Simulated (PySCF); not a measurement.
Pt(CS)3(CO) (SMILES [O+]#[C-]->[Pt](<-[C-]#[S+])(<-[C-]#[S+])<-[C-]#[S+]): shieldings with and without spin–orbit coupling

Geometry:
```csv
atom,x (Å),y (Å),z (Å)
Pt1,-0.001,-0.026,0.004
C2,-0.061,-0.059,1.938
S3,-0.063,-0.021,3.482
C4,1.829,-0.067,-0.617
S5,3.302,-0.027,-1.081
C6,-0.907,1.531,-0.699
S7,-1.573,2.818,-1.235
C8,-0.936,-1.649,-0.697
O9,-1.457,-2.569,-1.119
```

Method: GIAO shieldings at PBE0/pcSseg-1 (x2c-TZVPall-2c with s functions decontracted on Pt, pcSseg-1 with s functions decontracted on S), no solvent, Gaussian nuclear model, PBE0-D3(BJ)/def2-SVP geometry; PySCF 2.14.0.

Equivalent atoms are averaged.

Isotropic shieldings, scalar-relativistic X2C:
```tsv
atoms	σ (ppm)
Pt1	2689
S3/S5/S7	78.7
O9	-94.1
C2/C4/C6	-155.1
C8	-20.2
```

(1) What does spin–orbit coupling add to each value?

(2) How much does spin–orbit coupling lower the total energy, and what happens to the HOMO–LUMO gap?

Answers

(1) 
```json
{"atoms": "Pt1", "place against the nearest atom past Zn": "itself", "spin change": "+4650", "σ, full (ppm)": "7339"}
{"atoms": "S3/S5/S7", "place against the nearest atom past Zn": "2 bonds away", "spin change": "+17.8", "σ, full (ppm)": "96.5"}
{"atoms": "O9", "place against the nearest atom past Zn": "2 bonds away", "spin change": "-2.4", "σ, full (ppm)": "-96.5"}
{"atoms": "C2/C4/C6", "place against the nearest atom past Zn": "bonded", "spin change": "+23.3", "σ, full (ppm)": "-131.8"}
{"atoms": "C8", "place against the nearest atom past Zn": "bonded", "spin change": "+15.6", "σ, full (ppm)": "-4.6"}
```

Spin change: spin–orbit X2C less spin-free X2C; at a heavy nucleus it also holds the spin-dependent field terms, which shield all compounds of the element alike (a few ppm at F already). Among H and C the largest spin change is at C2/C4/C6 (bonded): shielded by 23.3 ppm, so its chemical shift falls against a spin-free estimate.

(2) With screened-nuclear spin–orbit coupling the energy falls by 468.3 eV, nearly all of it in the cores of the heavy atoms; the gap goes from 4.52 to 4.49 eV.

Timing: of two timed runs behind this (inputs of 9 atoms), the shorter needed 7.1 min of wall time and the longer 29 min, on one thread of Arm Neoverse N1. The hosts were shared, so the times are rough.
